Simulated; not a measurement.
`BO[CH2][AlH2]` + `CB(N)F` → `CB(F)[NH][AlH2]` + `BOC` at 298.15 K and 1 bar (ligand exchange at the Al–C bond).

Isolated molecules relaxed with PBE0-D4/def2-TZVP; ΔE leaves out vibrations. CCSD(T)/CBS adds triple-zeta CCSD(T) − MP2 to the extrapolated MP2 energy (def2 sets, frozen cores). One conformer a species, not always the lowest. Close contacts that the SMILES don't draw, and that count in the energies: Al···F 2.01 Å in `CB(F)[NH][AlH2]`.

```tsv
species	CCSD(T)/CBS energy (Eh)	H − E (kJ/mol)	S (J/(mol·K))
`BO[CH2][AlH2]`	-383.63629	192.6	329.7
`CB(N)F`	-220.47660	202.3	296.3
`CB(F)[NH][AlH2]`	-463.11231	216.2	336.7
`BOC`	-141.04597	181.1	267.5
```

H − E and S are ideal-gas, rigid-rotor, harmonic terms from PBE0-D4/def2-TZVP, for one conformer and one mirror image of each species. 1 Eh = 2625.50 kJ/mol, R = 8.31446 J/(mol·K).

Question: By hand: ΔE, ΔH, ΔS and ΔG.

Answer: ΔE = (-463.11231) + (-141.04597) − (-383.63629) − (-220.47660) = -0.04539 Eh = -119.2 kJ/mol. Δ(H − E) = 216.2 + 181.1 − 192.6 − 202.3 = 2.4, so ΔH = -116.8 kJ/mol. ΔS = 336.7 + 267.5 − 329.7 − 296.3 = -21.8 J/(mol·K). ΔG = -116.8 − 298.15 × (-21.8)/1000 = -110.3 kJ/mol.

Question: By hand: the equilibrium constant, and the temperature at which ΔG would vanish if ΔH and ΔS stayed fixed.

Answer: log₁₀ K = −ΔG/(RT ln 10) = 19.3. ΔG = 0 at ΔH/ΔS = 5358 K, far beyond where these terms or the molecules hold.

ΔH outweighs TΔS. A doubt of 5 kJ/mol in ΔE shifts log₁₀ K by 0.9 here. Other conformers and mirror images would add mixing entropy, several J/(mol·K) or more a flexible species. Modes under 60 cm⁻¹, often nearly free rotors, make the harmonic entropy too high. These are equilibria of isolated gas molecules and say nothing of rates. Largest T1 diagnostic: 0.014 (customary marks: 0.02 for closed shells, 0.045 for open ones).

Wall times of runs on species here (8 to 11 atoms): PBE0-D4/def2-TZVP relaxation (4 runs), 6 to 45 s each; PBE0-D4/def2-TZVP vibrational analysis (4 runs), 28 s to 2.4 min each. They ran on 2 to 4 threads of various AMD EPYC, Arm Neoverse and Intel Xeon processors. The hosts were shared, so the times are rough. The program was a development build.
